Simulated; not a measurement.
The gallium ion Ga+, configuration [Ar] 3d10 4s2.

Method: Dirac Kohn-Sham, PBE, spin-unpolarised, spherical densities, point nucleus; computed with a radial shooting solver on a logarithmic mesh with Libxc functionals.

Energy parts (hartree):
| part | energy |
|---|---|
| total | -1943.80960 |
| kinetic | 1982.44564 |
| electron-nucleus | -4681.24342 |
| Hartree | 830.34604 |
| exchange-correlation | -75.35786 |

Orbitals (lengths in bohr, moments of r in powers of bohr; <r^-3> diverges for s and p1/2):
| orbital | occ. | eigenvalue (hartree) | <r^2> | <r^4> | <r^-3> | small-component weight |
|---|---|---|---|---|---|---|
| 1s1/2 | 2 | -376.1440 | 0.003178 | 0.00002599 | - | 1.25e-02 |
| 2s1/2 | 2 | -46.67554 | 0.05591 | 0.005432 | - | 2.41e-03 |
| 2p1/2 | 2 | -41.35264 | 0.04356 | 0.003844 | - | 2.40e-03 |
| 2p3/2 | 4 | -40.33632 | 0.04507 | 0.004087 | 860.6 | 2.36e-03 |
| 3s1/2 | 2 | -5.74614 | 0.4907 | 0.3913 | - | 5.45e-04 |
| 3p1/2 | 2 | -4.02615 | 0.5328 | 0.4994 | - | 4.95e-04 |
| 3p3/2 | 4 | -3.89295 | 0.5500 | 0.5326 | 113.6 | 4.82e-04 |
| 3d3/2 | 4 | -1.01782 | 0.8444 | 1.886 | 11.93 | 3.47e-04 |
| 3d5/2 | 6 | -1.00083 | 0.8582 | 1.953 | 11.60 | 3.43e-04 |
| 4s1/2 | 2 | -0.60013 | 5.652 | 52.51 | - | 5.72e-05 |

The highest occupied level is 4s1/2 at -16.330 eV. For comparison, the ionisation energy in NIST's Atomic Spectra Database is 20.515 eV (measured). In exact Kohn-Sham theory the highest level is minus the ionisation energy, but local and semilocal functionals leave it too shallow, through self-interaction and a potential that decays too fast; potentials with the right tail come closer. Summed over all electrons, <r^2> = 24.46 bohr^2, which gives a Langevin (diamagnetic) susceptibility term of -19.4 x 10^-6 cm^3/mol. The density falls to 0.001 e/bohr^3 at r = 3.74 bohr.

Cost: the run behind this took 0.13 s (wall time) on one thread (processor not recorded).
